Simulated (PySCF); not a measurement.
All values below come from PySCF with PBE-D3(BJ)/def2-TZVP // PBE0-D3(BJ)/def2-TZVP.

```python
import json, numpy as np
from pyscf import gto, dft
from fastk import lowrank_exchange
atoms = """
C      1.148550     0.477510    -0.076850
C      0.102990    -0.118110    -0.059570
S     -1.298370    -1.035740     0.060870
H      2.067920     1.013080    -0.101720
H     -2.021110    -0.336740    -0.833530
"""
def scf(charge, spin, dm0=None):
    mol = gto.M(atom=atoms, basis='def2-tzvp', ecp={}, charge=charge, spin=spin, verbose=4, max_memory=5040)
    mf = dft.KS(mol, xc='pbe').density_fit(auxbasis="def2-universal-jkfit")
    mf.disp = 'd3bj'
    mf.grids.level = 3
    mf.conv_tol = 1e-8
    mf.max_cycle = 60
    mf.kernel(dm0)
    if not mf.converged:
        mf = mf.newton().run(mf.mo_coeff, mf.mo_occ).undo_soscf()
    return mf
mf = scf(0, 0)
lowrank_exchange(mf)  # same exchange matrices as the stock routine, built faster for response steps
e, occ = np.ravel(mf.mo_energy), np.ravel(mf.mo_occ)
ev = 27.211386245988
occupied, empty = np.sort(e[occ > 0]) * ev, np.sort(e[occ == 0]) * ev
print("highest occupied levels (eV):", np.round(occupied[-6:], 3))
print("lowest empty levels (eV):", np.round(empty[:6], 3))
res = dict(converged=bool(mf.converged), energy=mf.e_tot, dispersion=float(mf.get_dispersion()) if mf.do_disp() else 0.0, nlc=bool(mf.do_nlc()), nao=mf.mol.nao, cycles=mf.cycles,
           occupied=occupied[-8:].tolist(), empty=empty[:8].tolist(), dipole=mf.dip_moment().tolist(), s2=float(mf.spin_square()[0]),
           mulliken=mf.mulliken_pop(verbose=3)[1].tolist(), meta_lowdin=mf.mulliken_meta(verbose=3)[1].tolist())
mf.grids = dft.gen_grid.Grids(mf.mol).set(level=1).build()  # coarser grid for the response steps
for singlet, n in ((True, 6), (False, 3)):
    td = mf.TDA(); td.singlet = singlet; td.nstates = n; td.conv_tol = 1e-4; td.kernel(); td.analyze(verbose=3)
    res["singlets" if singlet else "triplets"] = dict(e=(td.e * ev).tolist(), converged=np.ravel(td.converged).tolist(), f=td.oscillator_strength().tolist() if singlet else None)
dm = mf.make_rdm1()
res["vertical"] = []
for charge, spin in [(1, 1)]:
    ion = scf(charge, spin, np.array([dm / 2, dm / 2]) if dm.ndim == 2 else dm.sum(0))
    res["vertical"].append(dict(charge=charge, spin=spin, energy=ion.e_tot, converged=bool(ion.converged), s2=float(ion.spin_square()[0]), homo=float(np.ravel(ion.mo_energy)[np.ravel(ion.mo_occ) > 0].max() * ev)))
json.dump(res, open("result.json", "w"))
```

Output (fastk is a local helper that only speeds up exchange builds; the second block of atomic charges is the meta-Löwdin one):

```
nuclear repulsion = 79.0030995966171
number of shells = 43
number of NR pGTOs = 171
number of NR cGTOs = 111
basis = def2-tzvp
ecp = {}

******** <class 'pyscf.df.df_jk.DFRKS'> ********
method = DFRKS
initial guess = minao
damping factor = 0
level_shift factor = 0
DIIS = <class 'pyscf.scf.diis.CDIIS'>
diis_start_cycle = 1
diis_space = 8
diis_damp = 0
SCF conv_tol = 1e-08
SCF conv_tol_grad = None
SCF max_cycles = 60
direct_scf = False
XC library pyscf.dft.libxc version 7.1.2
    S. Lehtola, C. Steigemann, M. J. T. Oliveira, and M. A. L. Marques,  SoftwareX 7, 1–5 (2018)
XC functionals = pbe
    J. P. Perdew, K. Burke, and M. Ernzerhof,  Phys. Rev. Lett. 77, 3865 (1996)
    J. P. Perdew, K. Burke, and M. Ernzerhof,  Phys. Rev. Lett. 78, 1396 (1997)
    J. P. Perdew, K. Burke, and M. Ernzerhof,  Phys. Rev. Lett. 77, 3865 (1996)
    J. P. Perdew, K. Burke, and M. Ernzerhof,  Phys. Rev. Lett. 78, 1396 (1997)
radial grids:
    Treutler-Ahlrichs [JCP 102, 346 (1995); DOI:10.1063/1.469408] (M4) radial grids

becke partition: Becke, JCP 88, 2547 (1988); DOI:10.1063/1.454033
grids dens level: 3
symmetrized grids: False
small_rho_cutoff = 0
Initial guess from minao.
tot grids = 66736
Calc dispersion correction with DFTD3.
Parameters: xc=pbe, version=d3bj, atm=False
init E= -475.593370980176
  HOMO = -0.267786250984006  LUMO = -0.0840765912437043  gap/eV = 4.99899
cycle= 1 E= -475.246815062918  delta_E= 0.347  |g|= 0.439  |ddm|= 2.24
  HOMO = -0.142483386518126  LUMO = -0.032218730401933  gap/eV = 3.00045
cycle= 2 E= -475.156270087975  delta_E= 0.0905  |g|= 0.68  |ddm|= 1.69
  HOMO = -0.207119318973053  LUMO = -0.0441281732354994  gap/eV = 4.43521
cycle= 3 E= -475.284098025783  delta_E= -0.128  |g|= 0.205  |ddm|= 1.35
  HOMO = -0.215770221674429  LUMO = -0.0500986871234943  gap/eV = 4.50815
cycle= 4 E= -475.294449821824  delta_E= -0.0104  |g|= 0.104  |ddm|= 0.244
  HOMO = -0.215629727636511  LUMO = -0.0487392884281874  gap/eV = 4.54132
cycle= 5 E= -475.296917141299  delta_E= -0.00247  |g|= 0.0299  |ddm|= 0.0859
  HOMO = -0.213776425577649  LUMO = -0.0477815405245714  gap/eV = 4.51695
cycle= 6 E= -475.29714056424  delta_E= -0.000223  |g|= 0.00309  |ddm|= 0.0363
  HOMO = -0.213904602397101  LUMO = -0.047831977460838  gap/eV = 4.51907
cycle= 7 E= -475.297142063067  delta_E= -1.5e-06  |g|= 0.00139  |ddm|= 0.00514
  HOMO = -0.213864216452116  LUMO = -0.047827988225972  gap/eV = 4.51808
cycle= 8 E= -475.297142677811  delta_E= -6.15e-07  |g|= 0.000101  |ddm|= 0.00177
  HOMO = -0.213858869819262  LUMO = -0.0478232556924851  gap/eV = 4.51806
cycle= 9 E= -475.297142680608  delta_E= -2.8e-09  |g|= 1.96e-05  |ddm|= 9.35e-05
  HOMO = -0.213861453855923  LUMO = -0.0478251225727  gap/eV = 4.51808
Extra cycle  E= -475.29714268063  delta_E= -2.11e-11  |g|= 1.84e-05  |ddm|= 4.54e-05
converged SCF energy = -475.29714268063
highest occupied levels (eV): [-13.414 -12.034  -9.935  -8.441  -7.076  -5.819]
lowest empty levels (eV): [-1.301  0.029  0.162  0.192  1.665  2.924]
Calc dispersion correction with DFTD3.
Parameters: xc=pbe, version=d3bj, atm=False
Dipole moment(X, Y, Z, Debye): -0.37626,  0.48373, -0.56348
 ** Mulliken atomic charges  **
charge of    0C =     -0.14141
charge of    1C =     -0.07702
charge of    2S =     -0.11064
charge of    3H =      0.16698
charge of    4H =      0.16209
 ** Mulliken atomic charges  **
charge of    0C =     -0.20650
charge of    1C =     -0.17760
charge of    2S =      0.09097
charge of    3H =      0.17598
charge of    4H =      0.11714
tot grids = 21624

******** <class 'pyscf.tdscf.rks.TDA'> for <class 'pyscf.df.df_jk.DFRKS'> ********
nstates = 6 singlet
deg_eia_thresh = 1.000e-03
wfnsym = None
conv_tol = 0.0001
eigh lindep = 1e-12
eigh level_shift = 0
eigh max_cycle = 100

Excitation energies (eV)
[4.62069348 6.0258143  6.05451273 6.28669948 6.99435377 7.16905906]

** Singlet excitation energies and oscillator strengths **
Excited State   1:      4.62069 eV    268.32 nm  f=0.0000
Excited State   2:      6.02581 eV    205.76 nm  f=0.0045
Excited State   3:      6.05451 eV    204.78 nm  f=0.0006
Excited State   4:      6.28670 eV    197.22 nm  f=0.0005
Excited State   5:      6.99435 eV    177.26 nm  f=0.1405
Excited State   6:      7.16906 eV    172.94 nm  f=0.0000

******** <class 'pyscf.tdscf.rks.TDA'> for <class 'pyscf.df.df_jk.DFRKS'> ********
nstates = 3 triplet
deg_eia_thresh = 1.000e-03
wfnsym = None
conv_tol = 0.0001
eigh lindep = 1e-12
eigh level_shift = 0
eigh max_cycle = 100

Excitation energies (eV)
[4.24291992 4.93057681 5.24629685]

** Triplet excitation energies and oscillator strengths **
Excited State   1:      4.24292 eV    292.21 nm  f=0.0000
Excited State   2:      4.93058 eV    251.46 nm  f=0.0000
Excited State   3:      5.24630 eV    236.33 nm  f=0.0000

nuclear repulsion = 79.0030995966171
number of shells = 43
number of NR pGTOs = 171
number of NR cGTOs = 111
basis = def2-tzvp
ecp = {}

******** <class 'pyscf.df.df_jk.DFUKS'> ********
method = DFUKS
initial guess = minao
damping factor = 0
level_shift factor = 0
DIIS = <class 'pyscf.scf.diis.CDIIS'>
diis_start_cycle = 1
diis_space = 8
diis_damp = 0
SCF conv_tol = 1e-08
SCF conv_tol_grad = None
SCF max_cycles = 60
direct_scf = False
number electrons alpha = 15  beta = 14
XC library pyscf.dft.libxc version 7.1.2
    S. Lehtola, C. Steigemann, M. J. T. Oliveira, and M. A. L. Marques,  SoftwareX 7, 1–5 (2018)
XC functionals = pbe
    J. P. Perdew, K. Burke, and M. Ernzerhof,  Phys. Rev. Lett. 77, 3865 (1996)
    J. P. Perdew, K. Burke, and M. Ernzerhof,  Phys. Rev. Lett. 78, 1396 (1997)
    J. P. Perdew, K. Burke, and M. Ernzerhof,  Phys. Rev. Lett. 77, 3865 (1996)
    J. P. Perdew, K. Burke, and M. Ernzerhof,  Phys. Rev. Lett. 78, 1396 (1997)
radial grids:
    Treutler-Ahlrichs [JCP 102, 346 (1995); DOI:10.1063/1.469408] (M4) radial grids

becke partition: Becke, JCP 88, 2547 (1988); DOI:10.1063/1.454033
grids dens level: 3
symmetrized grids: False
small_rho_cutoff = 0
tot grids = 66736
Calc dispersion correction with DFTD3.
Parameters: xc=pbe, version=d3bj, atm=False
init E= -475.29714268063
  alpha nocc = 15  HOMO = -0.213859094952134  LUMO = -0.0478232719873581
  beta  nocc = 14  HOMO = -0.260027108528199  LUMO = -0.213859094952131

WARN: HOMO -0.213859094952134 >= LUMO -0.213859094952131

cycle= 1 E= -474.930463961928  delta_E= 0.367  |g|= 0.198  |ddm|= 0.517
  alpha nocc = 15  HOMO = -0.559702091188598  LUMO = -0.3361639263311
  beta  nocc = 14  HOMO = -0.575981105900535  LUMO = -0.522096181267827
  HOMO = -0.559702091189  LUMO = -0.522096181268  gap/eV = 1.02331
cycle= 2 E= -474.937279453506  delta_E= -0.00682  |g|= 0.204  |ddm|= 0.839
  alpha nocc = 15  HOMO = -0.509301321691325  LUMO = -0.295984040443191
  beta  nocc = 14  HOMO = -0.518100136146298  LUMO = -0.470403717740513
  HOMO = -0.509301321691  LUMO = -0.470403717741  gap/eV = 1.05846
cycle= 3 E= -474.954995090455  delta_E= -0.0177  |g|= 0.0823  |ddm|= 0.289
  alpha nocc = 15  HOMO = -0.506803420008541  LUMO = -0.293652198718721
  beta  nocc = 14  HOMO = -0.524043026717962  LUMO = -0.466029201720538
  HOMO = -0.506803420009  LUMO = -0.466029201721  gap/eV = 1.10952
cycle= 4 E= -474.958357148441  delta_E= -0.00336  |g|= 0.0477  |ddm|= 0.117
  alpha nocc = 15  HOMO = -0.504584312162241  LUMO = -0.290779543068069
  beta  nocc = 14  HOMO = -0.518399317279528  LUMO = -0.462614093331226
  HOMO = -0.504584312162  LUMO = -0.462614093331  gap/eV = 1.14207
cycle= 5 E= -474.959598865294  delta_E= -0.00124  |g|= 0.0216  |ddm|= 0.0432
  alpha nocc = 15  HOMO = -0.504218626378731  LUMO = -0.289970893275846
  beta  nocc = 14  HOMO = -0.517479725057314  LUMO = -0.461587703362774
  HOMO = -0.504218626379  LUMO = -0.461587703363  gap/eV = 1.16005
cycle= 6 E= -474.95981157964  delta_E= -0.000213  |g|= 0.00795  |ddm|= 0.0166
  alpha nocc = 15  HOMO = -0.504423785645054  LUMO = -0.290177098728215
  beta  nocc = 14  HOMO = -0.517538043096252  LUMO = -0.461438318233419
  HOMO = -0.504423785645  LUMO = -0.461438318233  gap/eV = 1.16969
cycle= 7 E= -474.959847945367  delta_E= -3.64e-05  |g|= 0.00206  |ddm|= 0.00678
  alpha nocc = 15  HOMO = -0.504662987971385  LUMO = -0.290235306952791
  beta  nocc = 14  HOMO = -0.517554143282482  LUMO = -0.461412339419329
  HOMO = -0.504662987971  LUMO = -0.461412339419  gap/eV = 1.17691
cycle= 8 E= -474.959851664601  delta_E= -3.72e-06  |g|= 0.000454  |ddm|= 0.0026
  alpha nocc = 15  HOMO = -0.504735398035143  LUMO = -0.290244394541155
  beta  nocc = 14  HOMO = -0.51758526936673  LUMO = -0.461386667009112
  HOMO = -0.504735398035  LUMO = -0.461386667009  gap/eV = 1.17958
cycle= 9 E= -474.959852068304  delta_E= -4.04e-07  |g|= 0.000184  |ddm|= 0.00116
  alpha nocc = 15  HOMO = -0.504728562688298  LUMO = -0.290224718955216
  beta  nocc = 14  HOMO = -0.517562861912996  LUMO = -0.461370974020351
  HOMO = -0.504728562688  LUMO = -0.46137097402  gap/eV = 1.17982
cycle= 10 E= -474.959852113805  delta_E= -4.55e-08  |g|= 7.39e-05  |ddm|= 0.000413
  alpha nocc = 15  HOMO = -0.504728243212871  LUMO = -0.290223453450277
  beta  nocc = 14  HOMO = -0.517559971917503  LUMO = -0.461371548816441
  HOMO = -0.504728243213  LUMO = -0.461371548816  gap/eV = 1.17980
cycle= 11 E= -474.959852119904  delta_E= -6.1e-09  |g|= 3.59e-05  |ddm|= 0.000149
  alpha nocc = 15  HOMO = -0.504735571589304  LUMO = -0.290228185900773
  beta  nocc = 14  HOMO = -0.517575785782306  LUMO = -0.461378965341481
  HOMO = -0.504735571589  LUMO = -0.461378965341  gap/eV = 1.17979
Extra cycle  E= -474.959852115469  delta_E= 4.44e-09  |g|= 8.92e-05  |ddm|= 0.000113
converged SCF energy = -474.959852115469  <S^2> = 0.75628963  2S+1 = 2.0062798
```

Cost: very roughly 19 core-seconds.
